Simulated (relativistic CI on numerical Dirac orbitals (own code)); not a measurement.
Method of calculation: Dirac-Coulomb-Breit CI, orbitals from a KLI potential per configuration, model QED (radiative potential, 1s self-energy scaled to tabulated hydrogen-like ionisation energies), unscaled Slater integrals (own radial code, finite nucleus).

The strongest absorption lines from the ground level of an ion, among the configurations computed and to levels below about 1780 eV (vacuum wavelength in nm, gf): 1.1115 (2.1), 1.1141 (2.5), 1.1147 (0.3), 1.1166 (3.5), 1.2273 (0.8), 2.6521 (2.8), 2.6887 (1.4), 2.8451 (0.22).

(1) Which ion is it?
A. Mt LXXV
B. Bk LXIII
C. Mt LXXVII
D. Mt LXXIII

## Answers

(1) A. Mt LXXV has 35 electrons and the ground level 4s2 4p5 2P°_3/2; the strongest line goes to 4s2 4p4 4d 2D_5/2. The pattern of lines fixes the number of electrons, and along that sequence the line energies rise steadily with the charge (about as its square where n changes within one kind of shell, about linearly where n is kept but much faster in heavy ions where fine structure, which grows about as Z⁴, sets the gap, and irregularly where shells cross), which fixes Z. Configurations outside the model, such as inner-shell arrays, can give stronger lines. At this charge energies of transitions that change n are usually good to better than 1 %, and those within a shell (Δn = 0) to a few per cent.

LS names give the leading component of a level, which can be under half, so a name can repeat, a term be missing and a line seem to break the LS rules.

The calculation behind this took 2.3 s of wall time on one thread of Arm Neoverse N1. The host was shared with other jobs, which can slow a run.
